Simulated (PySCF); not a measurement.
**Unknowns**

[PySCF 2.14: geometry: GFN2-xTB; spin–spin couplings from B3LYP/pcJ-1 (spin–dipole term left out of most H,H and C,H couplings); NMR shieldings at PBE0/pcSseg-1/GIAO; relativity neglected; one conformer; in vacuum; one averaged value for each set of equivalent atoms]

Scale: TMS for 1H (σref 31.72), 13C (σref 186.93) (reference shieldings calculated alike). Multiplet labels drop J under 1 Hz and among equivalent protons, and merge close values. Unscaled 3J(H,H) run several per cent high. One-bond C–F couplings are unscaled and too large by tens of Hz. Shifts are as computed. Against solution values, carbons near 30 ppm lie about +3 ppm off and those near 130 ppm about +5 ppm. Of 1211 compounds with measured shifts, 218 miss one by over three times the rms of a fit or turn the order of signals round; such compounds aren't used in these exercises.

Task: C7H7N. 1H NMR (400 MHz, computed): δ 8.92 (dd, J = 5.4, 1.6 Hz, 1H), 7.90 (td, J = 8.5, 1.6 Hz, 1H), 7.49 (d, J = 17.8 Hz, 1H), 7.22 (dd, J = 8.4, 5.4 Hz, 1H), 7.19 (d, J = 8.7 Hz, 1H), 6.88 (dd, J = 17.8, 11.5 Hz, 1H), 5.89 (d, J = 11.5 Hz, 1H). 13C{1H} NMR (computed): δ 160.4, 155.4, 142.7, 142.7, 128.8, 128.3, 126.8. What is it?

Result: SMILES C=Cc1ccccn1. The formula gives 5 degrees of unsaturation (1 ring in the answer). 7 carbon signals for 7 carbons: no two carbons are equivalent. Carbon types of the structure: 1 × C, 5 × CH, 1 × CH2, which accounts for all hydrogens. δC 155.4: aromatic CH next to a ring nitrogen; the adjacent pyridine-type nitrogen withdraws density from it. δC 142.7: alkene CH; an sp2 carbon of a C=C bond. δC 128.8: terminal =CH2 carbon; an sp2 carbon of a C=C bond. δH 8.92: hydrogen on an aromatic CH next to a ring nitrogen; ring current plus the neighbouring ring nitrogen. The protons at 7.49 and 6.88 share a coupling of 17.8 Hz (vicinal, trans across C=C). The protons at 5.89 and 6.88 share a coupling of 11.5 Hz (vicinal, cis across C=C). The protons at 7.19 and 7.90 share a coupling of 8.7 Hz (vicinal, an ortho-type coupling). The protons at 7.90 and 7.22 share a coupling of 8.4 Hz (vicinal, an ortho-type coupling).

The shifts were computed for this structure.

Task: C5H5F. 1H NMR (500 MHz, computed): δ 8.27 (dd, J = 7.2, 1.8 Hz, 1H), 7.77 (dd, J = 5.0, 1.8 Hz, 1H), 2.16 (d, J = 13.6 Hz, 3H). 13C{1H} NMR (computed): δ 138.5 (CH, d, J = 15.8 Hz), 135.1 (C, d, J = 279.9 Hz), 131.1 (CH, d, J = 5.3 Hz), 97.1 (C, d, J = 31.5 Hz), 20.2 (CH3, d, J = 29.7 Hz). Give a structure.

Result: `InChI=1S/C5H5F/c1-4(6)5-2-3-5/h2-3H,1H3`. Rings plus π bonds: 3 (1 ring in the answer). 5 carbon signals for 5 carbons: no two carbons are equivalent. Carbon types of the structure: 2 × C, 2 × CH, 1 × CH3, which accounts for all hydrogens. δC 138.5, 131.1: alkene CH; as expected for a trigonal carbon in a double bond. δC 135.1, 97.1: fully substituted alkene carbon. δC 20.2: allylic methyl carbon; aliphatic region, no heteroatom directly attached. δH 2.16: hydrogen on an allylic methyl carbon; allylic position.

The data come from this structure; uniqueness wasn't tested.

Wall time of the runs with 11 to 15 atoms in the input: PBE0/pcSseg-1 NMR shielding (2 runs), 8.9 to 23 s each; B3LYP/pcJ-1 indirect spin-spin coupling (2 runs), 22 s to 1.8 min each. They ran on one thread (processor not recorded). Each time covers all that its run computed.
